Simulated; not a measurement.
Values are calculated unless marked as measured or tabulated.
Polarisability of neutral radium, [Rn] 7s2, at imaginary frequency. Level of theory: scalar-relativistic Kohn-Sham, exchange-only LDA, spin-polarised, spherical densities, finite nucleus; Fermi nuclear charge, rms radius 5.7211 fm (a radial shooting solver on a logarithmic mesh with Libxc functionals). Response by self-consistent Sternheimer equations with the Hartree and adiabatic exchange-only LDA kernel, the relativistic mass of each level held fixed and spin-orbit coupling left out.

| w (hartree) | alpha1(iw) (bohr^3) | alpha2(iw) (bohr^5) |
|---|---|---|
| 0.00266 | 244.1 | 8439 |
| 0.0143 | 239.2 | 8250 |
| 0.0360 | 215.4 | 7349 |
| 0.0697 | 164.6 | 5504 |
| 0.118 | 106.2 | 3482 |
| 0.186 | 63.13 | 2001 |
| 0.280 | 37.66 | 1103 |
| 0.413 | 23.36 | 598.5 |
| 0.605 | 14.80 | 320.6 |
| 0.892 | 9.169 | 167.3 |
| 1.35 | 5.345 | 82.54 |
| 2.12 | 2.865 | 36.90 |
| 3.59 | 1.353 | 14.05 |
| 6.94 | 0.4940 | 4.081 |
| 17.5 | 0.1119 | 0.6855 |

Static values: alpha1 = 244.3 bohr^3 (36.19 angstrom^3; uncoupled 445.9), alpha2 = 8446 bohr^5, alpha3 = 286600 bohr^7. C6 = 4805, C8 = 795500, triple-dipole C9 = 836800 atomic units. One-pole (London) frequency 4 C6 / (3 alpha1^2) = 0.107 hartree, against 0.097 for minus the highest occupied eigenvalue. Recommended static value: 246 bohr^3 (Schwerdtfeger and Nagle, 2023 table).

The run behind this took 4.2 s of wall time on one thread (processor not recorded).
